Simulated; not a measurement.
Two isomers of CH6ClNSi2: A = `[SiH3][C@@H]1N[Si@H]1Cl`, B = `[SiH3][Si]1(Cl)CN1`.

Program: an electronic-structure code. Geometries: PBE0-D4/def2-TZVP. ΔE: electronic, gas phase. CCSD(T)/CBS adds triple-zeta CCSD(T) − MP2 to the extrapolated MP2 energy (def2 sets, frozen cores). DFT in def2-TZVPP. B3LYP here is the variant with VWN-RPA as its local correlation; programs differ in this.

Q: Which isomer does CCSD(T)/CBS put lower? Give the gap. (Estimate.)

A: the program gave: B, by 3.9 kJ/mol.

Q: Give E(B) − E(A) in kJ/mol with CCSD(T)/def2-TZVPP, r2SCAN-D4, B3LYP, PBE0-D4, B3LYP-D4, CCSD/def2-TZVPP, HF/def2-TZVPP. (Best estimate.)

A: The calculation gave: CCSD(T)/def2-TZVPP -4.4, r2SCAN-D4 -10.6, B3LYP -9.2, PBE0-D4 -15.3, B3LYP-D4 -8.5, CCSD/def2-TZVPP -3.6, HF/def2-TZVPP 1.0. The order is the other way round with HF/def2-TZVPP.

Largest T1 diagnostic: 0.012.

From PBE to PBE0 (25 % exact exchange), in def2-TZVPP and without D4, E(B) − E(A) moves by +3.7 kJ/mol.

Wall times of runs on species here (11 atoms): PBE0-D4/def2-TZVPP single point (2 runs), 2.9 to 3.7 s each; PBE0-D4/def2-TZVP vibrational analysis, 2.9 min. They ran on 4 threads of Arm Neoverse V1 or Intel Xeon Platinum 8488C (where recorded). Some hosts were shared with other jobs. The program was a development build.
